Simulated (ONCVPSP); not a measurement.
# Plane-wave convergence, ONCV potential for palladium

| Property | Result |
| --- | --- |
| Element | Pd (Z = 46) |
| Generator | ONCVPSP 4.0.1 |
| Type | optimised norm-conserving Vanderbilt (ONCV) |
| Functional | LDA (Perdew-Zunger) |
| Relativity | fully relativistic |
| Frozen core | [Ar] 3d10 |
| Valence charge | 18 |
| Reference configuration | 4s2 4p6 4d10 |
| Partial waves | 4s: rc 1.45 bohr, ncon 3, nbas 7, qcut 8.8 1/bohr, 1 projector; 4p: rc 1.25 bohr, ncon 4, nbas 8, qcut 12.6 1/bohr, 2 projectors, debl 2.2 Ha; 4d: rc 1.60 bohr, ncon 5, nbas 10, qcut 9.7 1/bohr, 2 projectors, debl 3.9 Ha |
| Local potential | polynomial inside 0.90 bohr (lpopt 5, dvloc0 -1 Ha) |
| Core correction | none |

Open shells are filled in proportion to 2j + 1.

Problem. For each optimised wave give the share of its norm inside rc, the residual kinetic energy above qcut (Ha) and the cutoffs (Ha) for errors of 10, 1, 0.1 and 0.01 mHa per electron.

Solution.

| wave | norm inside rc | residual KE | 10 mHa | 1 mHa | 0.1 mHa | 0.01 mHa |
| --- | --- | --- | --- | --- | --- | --- |
| 4s | 0.926 | 1.6e-06 | 21.3 | 27.0 | 31.7 | 35.3 |
| 4p j=3/2 | 0.731 | 3.8e-08 | 35.7 | 47.5 | 56.8 | 64.3 |
| p projector 2 j=3/2 | 0.060 | 5.8e-09 | 23.6 | 40.2 | 51.1 | 60.2 |
| 4p j=1/2 | 0.761 | 4.5e-08 | 35.9 | 47.9 | 57.3 | 64.8 |
| p projector 2 j=1/2 | 0.057 | 8.3e-09 | 22.4 | 40.8 | 52.0 | 61.2 |
| 4d j=5/2 | 0.604 | 2.7e-07 | 23.1 | 30.0 | 36.0 | 40.9 |
| d projector 2 j=5/2 | 0.132 | 3.4e-06 | 25.6 | 32.9 | 39.1 | 44.5 |
| 4d j=3/2 | 0.620 | 3.0e-07 | 23.5 | 30.5 | 36.4 | 41.2 |
| d projector 2 j=3/2 | 0.133 | 3.9e-06 | 25.9 | 33.2 | 39.5 | 44.8 |

The occupied waves need 48 Ha and 57 Ha for 1 and 0.1 mHa. Note: ghosts flagged at negative energy: s at -71.7 eV; no localised positive-energy state flagged. A true bound ghost makes a file unfit for plane-wave use. 2 of 4 tests not solved or not reliable.

The ONCVPSP run behind this took 4.8 s of wall time on one thread (processor not recorded).
